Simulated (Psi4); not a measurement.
Input for Psi4:
```
memory 2 GB

molecule {
-1 1
  C     1.19119079   -0.38292669    0.00717213
  C    -0.13122655    0.52167957    0.02064457
  N    -1.34791120   -0.10755068    0.08388981
  H     2.09946740    0.22915829    0.01714482
  H     1.19406526   -1.03706791    0.87919469
  H     1.20063277   -1.00631015   -0.88849714
  H     0.06822949    1.23865150   -0.89692383
  H    -0.02730219    1.17890666    0.90869617
  H    -1.45949966   -0.68300083   -0.77374348
}

set basis def2-sv(p)
set puream false

energy('ccsd(t)')
print_variables()
```

Predict the coupled-cluster correlation energy (without the perturbative part) from CCSD(T)/def2-SV(P) (Psi4 1.11).

-0.4835 Eh

Estimate the nuclear repulsion energy that CCSD(T)/def2-SV(P) returns for this input.

75.0694 Eh

What total energy does CCSD(T)/def2-SV(P) give?

-133.9513 Eh

Estimate the MP2 correlation energy that CCSD(T)/def2-SV(P) returns for this input.

-0.4476 Eh

Predict the number of basis functions from CCSD(T)/def2-SV(P).

57

A gas-phase anion may not be bound at this level; its values then depend on the basis.
